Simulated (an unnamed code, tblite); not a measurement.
Cost and result up the ladder for Ti(C5H4CF3)Cl3 (C6H4Cl3F3Ti) (17 atoms). The state is a singlet with charge 0. Geometry: PBE-D4/def2-SVP.

| atom | x (Å) | y (Å) | z (Å) |
| --- | --- | --- | --- |
| Ti1 | -0.564 | -1.418 | -0.002 |
| C2 | 0.599 | 0.643 | -0.083 |
| C3 | 2.054 | 0.728 | -0.453 |
| F4 | 2.336 | -0.036 | -1.531 |
| F5 | 2.386 | 2.005 | -0.768 |
| F6 | 2.846 | 0.339 | 0.566 |
| C7 | -0.493 | 0.744 | -0.996 |
| C8 | -1.691 | 0.655 | -0.237 |
| C9 | -1.339 | 0.524 | 1.143 |
| C10 | 0.076 | 0.525 | 1.242 |
| H11 | -0.412 | 0.823 | -2.085 |
| H12 | -2.710 | 0.634 | -0.644 |
| H13 | -2.041 | 0.390 | 1.974 |
| H14 | 0.673 | 0.398 | 2.151 |
| Cl15 | 1.111 | -2.428 | 1.022 |
| Cl16 | -0.447 | -2.131 | -2.089 |
| Cl17 | -2.384 | -2.394 | 0.791 |

The unnamed code on 2 threads of AMD EPYC 7R13 on a shared host and a share (18 GiB) of an NVIDIA H100 80GB HBM3; xTB runs through tblite. Times are rough, summed over both states, and most runs start from the orbitals of an earlier one. PBE0-D4/def2-TZVP serves as the yardstick here, not as an exact answer. The other state is a triplet.

The xTB rows come from tblite. Single mean-field runs in def2-TZVP are fitted with def2-universal-jkfit.

Run but left out: PBE-D4/def2-TZVP (triplet: an occupied level 0.02 eV above an empty one).

xTB has no spin-polarisation term.

```csv
level,functions,wall time,vertical triplet (eV),difference from PBE0-D4/def2-TZVP (eV)
GFN2-xTB,76,-,2.51,-0.44
GFN1-xTB,80,-,2.28,-0.68
PBE0-D4/def2-TZVP (with forces),459,13 s,2.95,0.00
r2SCAN-D4/def2-TZVP (with forces),459,15 s,3.06,0.11
```
